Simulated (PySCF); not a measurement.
**15N chemical shifts**

Theory: GFN2-xTB geometry, shieldings: GIAO PBE0/pcSseg-1, in PySCF (one computed conformer, rapidly exchanging positions averaged, gas phase, no relativistic terms).

Shieldings were converted by a linear fit to measured shifts: 15N (scatter 6.3 ppm rms vs CH3NO2, solution or neat liquid). Occasional misses reach two or three times the rms, and more in compound classes unlike the fitted ones.

Problem. Give the 15N shifts of `COCC[SiH2]/N=C(\C)C#N`, `COCCOCC#N`, `CC(=O)[C@H](C)C(N)=O`, `C=Cc1ncnnc1F`, `C=CC/P=P/N([SiH3])[SiH3]`, `N#CC1=C[SiH2][C@]1(F)CN`.

Solution. 
| compound | environment | δ (ppm) |
| --- | --- | --- |
| [CH3:1][O:2][CH2:3][CH2:4][SiH2:5]/[N:6]=[C:7](\[CH3:8])[C:9]#[N:10] | N6: imine nitrogen | 1.9 |
| [CH3:1][O:2][CH2:3][CH2:4][SiH2:5]/[N:6]=[C:7](\[CH3:8])[C:9]#[N:10] | N10: nitrile nitrogen | -122.3 |
| COCCOCC#N | nitrile nitrogen | -108.9 |
| CC(=O)[C@H](C)C(N)=O | amide-type nitrogen | -288.0 |
| [CH2:1]=[CH:2][c:3]1[n:4][cH:5][n:6][n:7][c:8]1[F:9] | N7: pyridine-type ring nitrogen | 9.6 |
| [CH2:1]=[CH:2][c:3]1[n:4][cH:5][n:6][n:7][c:8]1[F:9] | N6: pyridine-type ring nitrogen | 7.9 |
| [CH2:1]=[CH:2][c:3]1[n:4][cH:5][n:6][n:7][c:8]1[F:9] | N4: pyridine-type ring nitrogen | -94.6 |
| C=CC/P=P/N([SiH3])[SiH3] | nitrogen bonded to P, 2 Si | -298.3 |
| [N:1]#[C:2][C:3]1=[CH:4][SiH2:5][C@:6]1([F:7])[CH2:8][NH2:9] | N1: nitrile nitrogen | -92.9 |
| [N:1]#[C:2][C:3]1=[CH:4][SiH2:5][C@:6]1([F:7])[CH2:8][NH2:9] | N9: amine nitrogen | -360.7 |

Run times: 6 timed runs behind this (PBE0/pcSseg-1 NMR shielding; inputs of 13 to 22 atoms) needed 30 to 58 s of wall time each (median 50 s), on one thread of Arm Neoverse V1 or Arm Neoverse V2 (where recorded). Some hosts were shared with other jobs, which can slow a run.
